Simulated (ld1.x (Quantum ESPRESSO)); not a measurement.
BLYP PAW dataset for chromium, scalar-relativistic all-electron reference.

| Property | Result |
| --- | --- |
| Element | chromium (Cr) |
| Generator | ld1.x (Quantum ESPRESSO) 7.5 |
| Type | PAW |
| Functional | BLYP |
| Relativity | scalar-relativistic |
| Frozen core | [Ar] |
| Valence charge | 6 |
| Reference configuration | 3d5 4s1 4p0 |
| Partial waves | 4s (bound): rcut 2.30, rcutus 2.65 bohr; 4s channel at 3.05 Ry: rcut 2.30, rcutus 2.65 bohr; 4p (bound, empty): rcut 2.60, rcutus 3.45 bohr; 4p channel at 0.5 Ry: rcut 2.60, rcutus 3.45 bohr; 3d (bound): rcut 0.80, rcutus 1.00 bohr; 3d channel at 0.95 Ry: rcut 0.80, rcutus 1.00 bohr; 4f channel at 0.15 Ry: rc 3.15 bohr |
| Local potential | the f channel |
| Core correction | Bessel-smoothed model core inside 0.60 bohr |
| Augmentation charge | BESSEL, radius 0.60 bohr |

All-electron outer shells of the reference configuration (BLYP, scalar-relativistic, ld1.x):

| shell | level (eV) | outermost node (bohr) | outermost maximum (bohr) |
| --- | --- | --- | --- |
| 3s | -73.76 | 0.36 | 0.78 |
| 3p | -45.28 | 0.33 | 0.80 |
| 4s | -3.98 | 1.12 | 2.74 |
| 3d | -2.85 | – | 0.84 |
| 4p | -0.95 | 1.25 | 3.99 |

Q: Estimate the cutoffs (Ry, on a coarse ladder) from which the occupation-weighted sum of valence levels, in a spherical-Bessel basis at the reference potential, stays within 10 and 1 mRy of its value at 400 Ry.

A: 100 Ry and 180 Ry.

Q: Does the potential have ghost states?

A: No extra level below or beside the all-electron valence levels (s, p, d, f tested).

Q: Is the overlap operator S = 1 + Σ q|β⟩⟨β| positive definite (Bessel basis up to 400 Ry)?

A: Yes: its lowest eigenvalue is 0.67 (p channel).

Q: Which valence shell sets the plane-wave cutoff?

A: 3d: its level needs 110 Ry to come within 1 mRy, against 6 Ry for 4s.

Q: Tests: 3d5 4s0 4p0; 3d4 4s0 4p0; 3d3 4s0 4p0; 3d5 4s0.5 4p0; 3d5.5 4s0.5 4p0; 3d4 4s1 4p0; 3d2 4s0 4p0. Which has the largest error in its energy relative to the reference configuration, and how large is it?

A: 3d2 4s0 4p0, with -3495 meV (all-electron minus pseudo) on +102.14 eV.

Time and hardware: the run behind this needed 3 s of wall time on one thread (processor not recorded).
